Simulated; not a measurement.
`CO[SiH2][GeH3]` + HCl → `Cl[SiH2][GeH3]` + CH₃OH at 700 K and 1 bar (ligand exchange at the Si–O bond).

Calculated with an electronic-structure code (gas phase, PBE0-D4/def2-TZVP geometries, no zero-point term in ΔE). CBS: MP2 limit from def2 TZ/QZ plus the TZ coupled-cluster correction, frozen cores. This one scheme is used for every species. For Ge outer-core shells are correlated without core-valence functions, which leaves a few kJ/mol of doubt a bond. Scalar relativity is left out up to krypton. One conformer a species, not always the lowest.

| species | CCSD(T)/CBS energy (Eh) | H − E (kJ/mol) | S (J/(mol·K)) |
| --- | --- | --- | --- |
| `CO[SiH2][GeH3]` | -2483.24690 | 304.2 | 506.7 |
| HCl | -460.38127 | 38.4 | 211.8 |
| `Cl[SiH2][GeH3]` | -2828.01436 | 176.2 | 434.7 |
| CH₃OH | -115.61712 | 170.8 | 288.5 |

H − E and S are ideal-gas, rigid-rotor, harmonic terms from PBE0-D4/def2-TZVP, for one conformer and one mirror image of each species. 1 Eh = 2625.50 kJ/mol, R = 8.31446 J/(mol·K).

By hand: ΔE, ΔH, ΔS and ΔG.

ΔE = (-2828.01436) + (-115.61712) − (-2483.24690) − (-460.38127) = -0.00331 Eh = -8.7 kJ/mol. Δ(H − E) = 176.2 + 170.8 − 304.2 − 38.4 = 4.4, so ΔH = -4.3 kJ/mol. ΔS = 434.7 + 288.5 − 506.7 − 211.8 = 4.7 J/(mol·K). ΔG = -4.3 − 700 × (4.7)/1000 = -7.6 kJ/mol.

By hand: the equilibrium constant, and the temperature at which ΔG would vanish if ΔH and ΔS stayed fixed.

log₁₀ K = −ΔG/(RT ln 10) = 0.6. ΔH and −TΔS have one sign here, so there is no such temperature. One of them is within its doubt of zero, so this could turn.

TΔS isn't small against ΔH here. A doubt of 5 kJ/mol in ΔE shifts log₁₀ K by 0.4 here. Other conformers and mirror images would add mixing entropy, several J/(mol·K) or more a flexible species. Modes under 60 cm⁻¹, often nearly free rotors, make the harmonic entropy too high. These are equilibria of isolated gas molecules and say nothing of rates. Largest T1 diagnostic: 0.012 (customary marks: 0.02 for closed shells, 0.045 for open ones).

Wall times of runs on species here (2 to 12 atoms): PBE0-D4/def2-TZVP relaxation (4 runs), 0.65 to 44 s each; PBE0-D4/def2-TZVP vibrational analysis (4 runs), 1.5 s to 2.8 min each. They ran on 2 to 4 threads of Arm Neoverse V1 (where recorded). Some hosts were shared with other jobs. The program was a development build.
